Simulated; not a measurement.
Level of theory: PBE0-D3(BJ)/def2-SVP. No frequencies were computed at this level.

Input:
```yaml
crystal:
  periodic: [false, false, false]
  atoms:
    - { symbol: B, position_ang: [1.616538, -0.282609, 1.18805] }
    - { symbol: C, position_ang: [3.020878, -0.145987, 0.533941] }
    - { symbol: C, position_ang: [2.838245, 0.166086, -0.76256] }
    - { symbol: C, position_ang: [1.418158, 0.265787, -1.111253] }
    - { symbol: C, position_ang: [0.630776, 0.019568, -0.038327] }
    - { symbol: C, position_ang: [-0.792839, 0.034689, -0.036385] }
    - { symbol: C, position_ang: [-1.638185, -0.198181, 1.023991] }
    - { symbol: C, position_ang: [-2.999402, -0.106855, 0.688974] }
    - { symbol: C, position_ang: [-3.19835, 0.194287, -0.623161] }
    - { symbol: S, position_ang: [-1.722455, 0.374225, -1.480882] }
    - { symbol: H, position_ang: [1.340578, -0.537075, 2.289772] }
    - { symbol: H, position_ang: [4.001123, -0.26147, 0.96721] }
    - { symbol: H, position_ang: [3.611248, 0.332472, -1.49787] }
    - { symbol: H, position_ang: [1.07998, 0.506893, -2.10664] }
    - { symbol: H, position_ang: [-1.279072, -0.426702, 2.010531] }
    - { symbol: H, position_ang: [-3.800627, -0.257832, 1.390708] }
    - { symbol: H, position_ang: [-4.126591, 0.322705, -1.143998] }
basis:
  gaussian: { orbitals: def2-svp }
hamiltonian:
  xc: pbe0
  dispersion: d3bj
relax:
  max_steps: 150
```

Output:

```
Functional definition: PBE0
2069 factors; integrals over basis functions are off by at most 3.7e-4 eV
mean field evaluation 1: about -19881.7898 eV, gradient 6.9e1 eV
mean field evaluation 2: about -19871.3198 eV, gradient 9.3e1 eV
mean field evaluation 4: about -19894.6752 eV, gradient 1.1e1 eV
mean field evaluation 8: about -19895.0968 eV, gradient 3.1e-1 eV
mean field evaluation 16: about -19895.0972 eV, gradient 3.2e-4 eV
mean field -19895.09715515 eV, -731.1313350704 hartree, gradient 2.8e-5 eV, S^2 0.000000; 0 other end points of the search recorded, 0 dependent functions left out
reference -19895.09718709 eV, -731.1313362442 hartree; 38, 38 occupied and 141, 141 virtual orbitals, 2069 factors
relax step   1: F+E_penalty+E_count = -19895.58637552 eV  Δ(F+E_penalty+E_count) = +0.000e0 eV  max|allowed force component| = 1.269e0 eV/Å  Δτ_max = 0.0000 Å  (32 SCF iters, accepted)
these checks for a lower state are left out or cut short: starts, cluster_reference, orbital_swaps, neighbouring_geometries, increment
2069 factors; integrals over basis functions are off by at most 3.7e-4 eV
mean field -19895.19629120 eV, -731.1349782533 hartree, gradient 1.5e-5 eV, S^2 0.000000; 0 other end points of the search recorded, 0 dependent functions left out
reference -19895.19632352 eV, -731.1349794409 hartree; 38, 38 occupied and 141, 141 virtual orbitals, 2069 factors
relax step   2: F+E_penalty+E_count = -19895.68289976 eV  Δ(F+E_penalty+E_count) = -9.652e-2 eV  max|allowed force component| = 2.983e-1 eV/Å  Δτ_max = 0.0499 Å  (35 SCF iters, accepted)
these checks for a lower state are left out or cut short: starts, cluster_reference, orbital_swaps, neighbouring_geometries, increment
2069 factors; integrals over basis functions are off by at most 3.8e-4 eV
mean field evaluation 32: about -19895.2053 eV, gradient 4.7e-4 eV
mean field -19895.20532873 eV, -731.1353103763 hartree, gradient 1.7e-5 eV, S^2 0.000000; 0 other end points of the search recorded, 0 dependent functions left out
reference -19895.20536112 eV, -731.1353115667 hartree; 38, 38 occupied and 141, 141 virtual orbitals, 2069 factors
relax step   3: F+E_penalty+E_count = -19895.69161495 eV  Δ(F+E_penalty+E_count) = -8.715e-3 eV  max|allowed force component| = 8.225e-2 eV/Å  Δτ_max = 0.0309 Å  (35 SCF iters, accepted)
these checks for a lower state are left out or cut short: starts, cluster_reference, orbital_swaps, neighbouring_geometries, increment
2069 factors; integrals over basis functions are off by at most 3.8e-4 eV
mean field -19895.20594796 eV, -731.1353331325 hartree, gradient 1.8e-5 eV, S^2 0.000000; 0 other end points of the search recorded, 0 dependent functions left out
reference -19895.20598034 eV, -731.1353343225 hartree; 38, 38 occupied and 141, 141 virtual orbitals, 2069 factors
relax step   4: F+E_penalty+E_count = -19895.69225936 eV  Δ(F+E_penalty+E_count) = -6.444e-4 eV  max|allowed force component| = 4.233e-2 eV/Å  Δτ_max = 0.0147 Å  (34 SCF iters, accepted)
these checks for a lower state are left out or cut short: starts, cluster_reference, orbital_swaps, neighbouring_geometries, increment
2069 factors; integrals over basis functions are off by at most 3.8e-4 eV
mean field -19895.20617825 eV, -731.1353415958 hartree, gradient 1.8e-5 eV, S^2 0.000000; 0 other end points of the search recorded, 0 dependent functions left out
reference -19895.20621062 eV, -731.1353427851 hartree; 38, 38 occupied and 141, 141 virtual orbitals, 2069 factors
relax step   5: F+E_penalty+E_count = -19895.69256781 eV  Δ(F+E_penalty+E_count) = -3.084e-4 eV  max|allowed force component| = 2.330e-2 eV/Å  Δτ_max = 0.0130 Å  (34 SCF iters, accepted)
these checks for a lower state are left out or cut short: starts, cluster_reference, orbital_swaps, neighbouring_geometries, increment
2069 factors; integrals over basis functions are off by at most 3.8e-4 eV
mean field -19895.20622409 eV, -731.1353432802 hartree, gradient 1.7e-5 eV, S^2 0.000000; 0 other end points of the search recorded, 0 dependent functions left out
reference -19895.20625644 eV, -731.1353444691 hartree; 38, 38 occupied and 141, 141 virtual orbitals, 2069 factors
relax step   6: F+E_penalty+E_count = -19895.69263566 eV  Δ(F+E_penalty+E_count) = -6.785e-5 eV  max|allowed force component| = 1.930e-2 eV/Å  Δτ_max = 0.0027 Å  (28 SCF iters, accepted)
these checks for a lower state are left out or cut short: starts, cluster_reference, orbital_swaps, neighbouring_geometries, increment
2069 factors; integrals over basis functions are off by at most 3.8e-4 eV
mean field -19895.20623381 eV, -731.1353436375 hartree, gradient 8.5e-5 eV, S^2 0.000000; 0 other end points of the search recorded, 0 dependent functions left out
reference -19895.20626617 eV, -731.1353448264 hartree; 38, 38 occupied and 141, 141 virtual orbitals, 2069 factors
relax step   7: F+E_penalty+E_count = -19895.69264253 eV  Δ(F+E_penalty+E_count) = -6.866e-6 eV  max|allowed force component| = 1.886e-2 eV/Å  Δτ_max = 0.0019 Å  (26 SCF iters, accepted)
these checks for a lower state are left out or cut short: starts, cluster_reference, orbital_swaps, neighbouring_geometries, increment
2069 factors; integrals over basis functions are off by at most 3.8e-4 eV
mean field -19895.20622819 eV, -731.1353434307 hartree, gradient 6.3e-5 eV, S^2 0.000000; 0 other end points of the search recorded, 0 dependent functions left out
reference -19895.20626054 eV, -731.1353446197 hartree; 38, 38 occupied and 141, 141 virtual orbitals, 2069 factors
relax step   8: F+E_penalty+E_count = -19895.69265212 eV  Δ(F+E_penalty+E_count) = -9.597e-6 eV  max|allowed force component| = 5.202e-3 eV/Å  Δτ_max = 0.0008 Å  (24 SCF iters, accepted)
2069 factors; integrals over basis functions are off by at most 3.8e-4 eV
mean field evaluation 64: about -19895.2062 eV, gradient 6.3e-5 eV
mean field -19895.20622819 eV, -731.1353434307 hartree, gradient 6.3e-5 eV, S^2 0.000000; 1 other end points of the search recorded, 0 dependent functions left out
reference -19895.20626054 eV, -731.1353446197 hartree; 38, 38 occupied and 141, 141 virtual orbitals, 2069 factors
Total energy: -19895.69268448 eV, -731.1532203697 hartree
Atom 0 at     1.602764    -0.267872     1.142489 Å, force     0.002675     0.000754    -0.001668 eV/Å
Atom 1 at     3.045208    -0.148143     0.560568 Å, force     0.000369     0.000541    -0.002106 eV/Å
Atom 2 at     2.880457     0.160157    -0.747377 Å, force     0.003167    -0.001301     0.005202 eV/Å
Atom 3 at     1.450072     0.270125    -1.147887 Å, force     0.000646     0.000157    -0.000567 eV/Å
Atom 4 at     0.624495     0.033691    -0.098317 Å, force    -0.004492    -0.000491     0.000454 eV/Å
Atom 5 at    -0.812071     0.043173    -0.070358 Å, force    -0.000752    -0.000197     0.001644 eV/Å
Atom 6 at    -1.633103    -0.201164     1.018990 Å, force     0.001276     0.000354    -0.002191 eV/Å
Atom 7 at    -3.013830    -0.114670     0.714216 Å, force    -0.000369     0.000022     0.000115 eV/Å
Atom 8 at    -3.241144     0.194483    -0.603286 Å, force    -0.001087    -0.000092     0.000670 eV/Å
Atom 9 at    -1.777421     0.381799    -1.479060 Å, force     0.001195     0.000210     0.000054 eV/Å
Atom 10 at     1.267790    -0.528332     2.272559 Å, force    -0.000137    -0.000132     0.000260 eV/Å
Atom 11 at     4.019765    -0.270046     1.034228 Å, force    -0.002331     0.000453    -0.001746 eV/Å
Atom 12 at     3.686891     0.320849    -1.471842 Å, force    -0.000017     0.000000    -0.000271 eV/Å
Atom 13 at     1.145205     0.513121    -2.170621 Å, force     0.000012    -0.000111     0.000095 eV/Å
Atom 14 at    -1.232565    -0.435241     2.005492 Å, force     0.000000    -0.000092     0.000312 eV/Å
Atom 15 at    -3.813490    -0.274179     1.438468 Å, force     0.000022    -0.000090    -0.000066 eV/Å
Atom 16 at    -4.199020     0.322250    -1.106163 Å, force    -0.000178     0.000015    -0.000192 eV/Å
Dipole moment:    -0.078764     0.015144    -0.060138 e Å
```

Cost: very roughly 2.9 core-minutes.
